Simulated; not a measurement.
Reactions of `O[SiH2]C[AsH2]`.

Isolated molecules relaxed with PBE0-D4/def2-TZVP; ΔE leaves out vibrations. CCSD(T)/CBS is the MP2 limit (def2-TZVPP, def2-QZVPP) plus CCSD(T) − MP2 in def2-TZVPP, frozen cores. This one scheme is used for every species. Double bonds are as drawn, so ΔE can hold a change between cis and trans. DFT in def2-TZVPP. B3LYP here is the variant with VWN-RPA as its local correlation; programs differ in this. For As, Br, Ga, Ge, Se outer-core shells are correlated without core-valence functions, which leaves a few kJ/mol of doubt a bond. Scalar relativity is left out up to krypton. Each species was taken in one conformer, which may not be the lowest. Close contacts that the SMILES don't draw, and that count in the energies: Ga···O 2.24 Å in `O[SiH2][CH2][GaH2]`.

```
                                                                                      reaction  CCSD/CBS(def2) (kJ/mol)  B3LYP-D4 (kJ/mol)  ωB97X-V (kJ/mol)  B2PLYP (kJ/mol)  CCSD(T)/CBS(def2) (kJ/mol)
               `O[SiH2]C[AsH2]` + `[SiH3]C[Se][SiH3]` → `O[SiH2][Se][SiH3]` + `[SiH3]CC[AsH2]`                      -66                -62               -65              -63                         -64
               `O[SiH2]C[AsH2]` + `[SiH3]/C=C/[SiH3]` → `O[SiH2]/C=C/[SiH3]` + `[SiH3]C[AsH2]`                        3                  2                 2                3                           3
                                              `O[SiH2]C[AsH2]` + HBr → `O[SiH2]CBr` + `[AsH3]`                       34                 32                32               31                          35
                 `O[SiH2]C[AsH2]` + `CO[SiH](C)[SiH3]` → `C[SiH]([SiH3])[AsH2]` + `COC[SiH2]O`                      130                121               122              129                         128
                                 `O[SiH2]C[AsH2]` + `BC[SiH3]` → `[SiH3]CB[AsH2]` + `C[SiH2]O`                      -52                -51               -50              -51                         -52
                                         `O[SiH2]C[AsH2]` + `COBS` → `CO[AsH2]` + `O[SiH2]CBS`                      110                103               102              107                         109
                                 `O[SiH2]C[AsH2]` + `[GaH3]` → `[AsH3]` + `O[SiH2][CH2][GaH2]`                      -58                -52               -55              -53                         -59
                                   `O[SiH2]C[AsH2]` + `O[SiH3]` → `[SiH3]O[AsH2]` + `C[SiH2]O`                        3                 -6                -4               -5                           5
`O[SiH2]C[AsH2]` + `[CH3][Ge]([CH3])([F])[Cl]` → `C[SiH2]C[AsH2]` + `[CH3][Ge]([OH])([F])[Cl]`                       54                 50                48               51                          53
                                            `O[SiH2]C[AsH2]` + CH₃SH → `CS[AsH2]` + `C[SiH2]O`                      -41                -48               -43              -46                         -40
```

Largest T1 diagnostic: 0.013, for `COBS`.

Wall times of runs on species here (2 to 15 atoms): PBE0-D4/def2-TZVPP single point (28 runs), 0.35 to 12 s each on 2 to 4 threads, plus one NVIDIA H100 GPU for one of the runs; B3LYP-D4/def2-TZVPP single point (28 runs), 0.45 to 11 s each on 2 to 4 threads, plus one NVIDIA H100 GPU for one of the runs; MP2/def2-QZVPP single point (22 runs), 3.5 to 45 s each on 2 to 4 threads, plus one NVIDIA H100 GPU for 4 of the runs; PBE0-D4/def2-TZVP relaxation (27 runs), 1.4 s to 1.7 min each on 2 to 4 threads, plus one NVIDIA H100 GPU for 5 of the runs; CCSD(T)/def2-TZVPP single point (28 runs), 0.89 s to 5.3 min each on 2 to 4 threads, plus one NVIDIA H100 GPU for 5 of the runs; PBE0-D4/def2-TZVP vibrational analysis (19 runs), 3.5 s to 3.5 min each on 2 to 4 threads, plus one NVIDIA H100 GPU for 3 of the runs. They ran on various AMD EPYC, Arm Neoverse and Intel Xeon processors (where recorded). Some hosts and some GPUs were shared, and the program was a development build.
